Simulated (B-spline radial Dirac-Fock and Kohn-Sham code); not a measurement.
Calculated with a B-spline atomic structure program, using Dirac-Fock energy differences between relaxed states, corrected for Breit and QED terms. Free neutral atoms.

Q: Order these X-ray lines by photon energy, lowest first.
A. Pu Mα2
B. Bi Mα1
C. Rh Lβ3
D. Zr Lβ4
E. Ru Lβ4
F. Pd Lβ1

A: D (2190.3 eV), B (2425.2 eV), E (2744.3 eV), C (2919.2 eV), F (2991.4 eV), A (3341.0 eV).
